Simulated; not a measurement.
C₁₀H₂₄Cu₂N₆⁻, that is Cu2(guanMe)2 with one electron more, relaxed as a doublet with UKS r2SCAN-D4/def2-SVP, starting from the r2SCAN-D4/def2-SVP geometry of the neutral singlet. Force threshold 0.03 eV/Å.

Single mean-field runs in def2-SVP are fitted with def2-universal-jkfit. The highest occupied level of the relaxed charge -1 doublet lies above zero (up to 2.73 eV). By energy differences it is unbound by 1.23 eV (each at its own geometry, against the charge 0 singlet, at PBE0-D4/def2-TZVP) and held by the finite basis.

Start:

```xyz
42

Cu    1.133   -0.288   -0.244
N     0.971   -1.681    1.002
C     2.102   -2.069    1.826
C    -0.257   -2.123    1.309
N    -0.400   -3.306    2.033
C    -1.332   -3.416    3.130
C     0.379   -4.482    1.725
N    -1.349   -1.445    0.927
C    -2.612   -2.144    0.769
Cu   -1.131    0.291    0.250
N    -0.774    1.991   -0.459
C    -1.397    3.174    0.108
C     0.258    2.125   -1.306
N     0.399    3.305   -2.034
C    -0.727    3.936   -2.681
C     1.678    3.958   -2.181
N     1.154    1.139   -1.462
C     1.908    1.042   -2.699
H     2.713   -2.875    1.375
H     1.791   -2.411    2.830
H     2.772   -1.204    1.959
H    -2.174   -4.104    2.915
H    -1.745   -2.426    3.362
H    -0.814   -3.791    4.033
H    -0.289   -5.354    1.587
H     0.929   -4.323    0.788
H     1.108   -4.739    2.519
H    -3.131   -1.765   -0.127
H    -3.302   -1.994    1.622
H    -2.475   -3.233    0.642
H    -2.352    3.441   -0.385
H    -0.738    4.059    0.057
H    -1.631    2.991    1.169
H    -0.498    4.119   -3.748
H    -1.000    4.908   -2.224
H    -1.600    3.272   -2.629
H     2.415    3.474   -1.526
H     2.063    3.930   -3.219
H     1.599    5.020   -1.881
H     2.942    1.429   -2.610
H     1.993   -0.017   -2.993
H     1.422    1.584   -3.530
```

Task: Estimate the energy that the relaxation releases and the steps that it takes.

Result: 3.6 kcal/mol, in 13 steps; 75 s on 2 threads of AMD EPYC 7R13 on a shared host and a share (18 GiB) of an NVIDIA H100 80GB HBM3. No frequencies were taken in this run, so the end may be a saddle point.

Task: Does the start keep its bonding and symmetry?

Result: By distances, no bond broke or formed. The bond that changes most is Cu1–Cu10, from 2.39 to 2.49 Å (atoms count from 1). Point group D2 at the start, C2 at the end, both within 0.05 Å.

Task: Predict the relaxed structure.

Result: 
Cartesian coordinates in Å:
```
Cu 1.317 -0.336 -0.288
N 0.926 -1.546 1.182
C 1.972 -1.840 2.134
C -0.278 -2.087 1.337
N -0.432 -3.340 1.971
C -1.383 -3.521 3.031
C 0.511 -4.402 1.750
N -1.372 -1.480 0.841
C -2.554 -2.251 0.542
Cu -1.046 0.267 0.229
N -0.745 2.021 -0.378
C -1.215 3.214 0.284
C 0.212 2.105 -1.321
N 0.415 3.345 -1.967
C -0.676 4.046 -2.583
C 1.740 3.828 -2.242
N 0.983 1.059 -1.598
C 1.576 0.934 -2.911
H 2.710 -2.577 1.758
H 1.575 -2.214 3.102
H 2.545 -0.911 2.328
H -2.128 -4.317 2.816
H -1.926 -2.580 3.195
H -0.876 -3.793 3.984
H -0.018 -5.352 1.529
H 1.141 -4.146 0.884
H 1.178 -4.587 2.621
H -3.031 -1.864 -0.375
H -3.333 -2.205 1.339
H -2.329 -3.324 0.381
H -2.169 3.611 -0.133
H -0.479 4.041 0.236
H -1.412 2.997 1.349
H -0.521 4.148 -3.681
H -0.822 5.069 -2.175
H -1.606 3.480 -2.426
H 2.465 3.227 -1.671
H 2.015 3.771 -3.319
H 1.840 4.888 -1.929
H 2.650 1.208 -2.932
H 1.529 -0.129 -3.218
H 1.050 1.542 -3.676
```
Bond lengths (bridged metal pairs left out): 14 × C–N 1.33 to 1.45 Å; 4 × Cu–N 1.88 to 1.94 Å; 1 × Cu–Cu 2.49 Å; 24 × C–H 1.10 to 1.11 Å.
